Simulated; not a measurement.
Here is a job for the program. It runs NH as a closed-shell singlet, which lies above the molecule's triplet ground state.
Input:
```yaml
crystal:
  periodic: [false, false, false]
  atoms:
    - {symbol: N, position_ang: [-0.00000000, -0.00000000, -0.12795744]}
    - {symbol: H, position_ang: [0.00000000, 0.00000000, 0.89570205]}
basis:
  gaussian:
    orbitals: cc-pVTZ
hamiltonian:
  xc: hse06
```

What is the computed number of basis functions (unnamed code with HSE06/cc-pVTZ)?

44

What is the computed total energy (HSE06/cc-pVTZ)?

-55.084276 Ha
